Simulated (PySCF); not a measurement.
Al(F)(Cl)2(OH2) (AlCl₂FH₂O), SMILES O.[F][Al]([Cl])[Cl] (of its parts, which are bonded in the computed structure), neutral, multiplicity 1. Atoms are numbered in the order given.

```xyz
7

Al     0.2571    -0.0860    -0.0809
F      1.7296    -0.8687    -0.2431
Cl    -0.1477     0.7975     1.8064
Cl    -0.5505     0.8054    -1.8033
O     -0.7270    -1.7563     0.2350
H     -1.1144    -1.7580     1.1278
H     -0.1085    -2.5056     0.1790
```
Charge 0, spin multiplicity 1.

Geometry optimised at B3LYP-D3(BJ)/def2-SVP. The structure was generated by enumeration; whether it is a known compound was not checked.

Calculation: PBE0/pcSseg-1 (PySCF).

GIAO shieldings, no solvent; atoms listed in one row are averaged. δ = σ(ref) − σ: ¹⁹F against CFCl3 (σ = 167.2 ppm); ³⁵Cl against HCl (σ = 945.9 ppm); ¹⁷O against H2O (σ = 334.2 ppm); ¹H against TMS (σ = 31.56 ppm), references at their B3LYP-D3(BJ)/def2-TZVP geometries, non-relativistic (without spin–orbit terms, shifts of atoms bonded to Cl or Br come out too high).

Computed chemical shifts:
```csv
nucleus,atoms,count,δ (ppm)
¹⁹F,F2,1,-174.5
³⁵Cl,Cl3,1,-36.7
³⁵Cl,Cl4,1,-40.6
¹⁷O,O5,1,53.5
¹H,H7,1,4.00
¹H,H6,1,3.74
```
